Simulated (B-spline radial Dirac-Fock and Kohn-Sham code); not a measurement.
# How core holes in P²⁺ decay

System: P²⁺ in the configuration 1s2 2s2 2p6 3s2 3p1, inside a Watson sphere of charge -2 and radius 2 Å (a model of the Madelung potential; inside it an electron's potential energy is raised by 14.4 eV).

Input of the calculation (task.json; shells as n, l, electrons):

```json
{"items": [{
  "Z": 15,
  "q": 2,
  "cfg": [[1, 0, 2], [2, 0, 2], [2, 1, 6], [3, 0, 2], [3, 1, 1]],
  "A": 31,
  "rrms": 3.1889,
  "watson": [-2, 2.0],
  "do": ["binding", "quiet", "decay"],
  "holes": ["K", "L1", "L2", "L3", "M1"]
}]}
```

Command: `python xray_run.py task.json out`

Level of theory: one-electron (LDA, Dirac) transition rates at Dirac-Fock energies; a radial B-spline solver.

Partial widths are in eV. Coster-Kronig decay leaves a hole in the same principal shell; its rates are the weakest part of the model, often 1.5 to 2.5 times too large and more for N holes. Holes without an open Auger channel, or with an unreliable SCF state, are not listed.

```tsv
hole	radiative	Auger	Coster-Kronig	total	fluorescence yield	lifetime (fs)
K (1s)	0.0311	0.455	0	0.486	0.0640	1.35
L1 (2s)	5.18e-05	0.0455	1.68	1.73	3.00e-05	0.381
L2 (2p1/2)	9.79e-06	0.0100	0	0.0100	0.000974	65.5
L3 (2p3/2)	9.91e-06	0.0100	0	0.0100	0.000987	65.5
```
